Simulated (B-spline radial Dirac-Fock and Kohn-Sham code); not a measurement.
**Core-level shifts of francium with charge state**

Model: Dirac-Fock ΔSCF + Breit + QED. Program: an atomic code on a B-spline grid. Each ion is free and in its tabulated ground configuration. No correlation.

Reference: Fr⁴⁰⁺, [Kr] 4d10 4f1, with 2p1/2 19620.2 eV, 2p3/2 16746.2 eV, 3p1/2 6022.9 eV, 4s 2680.9 eV, 4p3/2 2332.4 eV, Kα1 (K-L3) 86095.7 eV, Kβ1 (K-M3) 97487.6 eV, Lℓ (L3-M1) 10393.5 eV. Shifts from it, in eV (a dash: the subshell is empty, belongs to an open shell averaged over j, or its hole state is left out as unreliable):

| ion | configuration | 2p1/2 | 2p3/2 | 3p1/2 | 4s | 4p3/2 | Kα1 | Kβ1 | Lℓ |
| --- | --- | --- | --- | --- | --- | --- | --- | --- | --- |
| Fr⁴¹⁺ | [Kr] 4d10 | +83.7 | +84.1 | +83.5 | +68.4 | +66.0 | -2.00 | -0.49 | +0.75 |
| Fr⁴²⁺ | [Kr] 4d9 | +173.1 | +172.9 | +164.8 | +133.6 | +128.5 | -0.75 | +9.62 | +8.95 |
| Fr⁴³⁺ | [Kr] 4d8 | +263.7 | +262.9 | +247.0 | +199.4 | +191.6 | +0.57 | +20.07 | +17.42 |
| Fr⁴⁴⁺ | [Kr] 4d7 | +355.4 | +354.0 | +330.1 | +265.7 | +255.3 | +1.96 | +30.88 | +26.16 |
| Fr⁴⁵⁺ | [Kr] 4d6 | +448.3 | +446.3 | +414.1 | +332.6 | +319.5 | +3.41 | +42.03 | +35.16 |
| Fr⁴⁶⁺ | [Kr] 4d5 | +542.4 | +539.7 | +499.0 | +400.0 | +384.3 | +4.94 | +53.53 | +44.42 |
| Fr⁴⁷⁺ | [Kr] 4d4 | ? | ? | ? | ? | ? | ? | ? | ? |

Q: Give the missing shifts for Fr⁴⁷⁺.

A: 2p1/2 +637.6, 2p3/2 +634.3, 3p1/2 +584.8, 4s +468.0, 4p3/2 +449.7, Kα1 +6.53, Kβ1 +65.40, Lℓ +53.96 (eV).

Over this range L2 (2p1/2) moves by +637.6 eV and Kα1 by +6.5 eV: a line is a difference of two levels that shift in the same direction.

Values without a named source are computed, but for edge energies of neutral atoms, which are taken from tables.
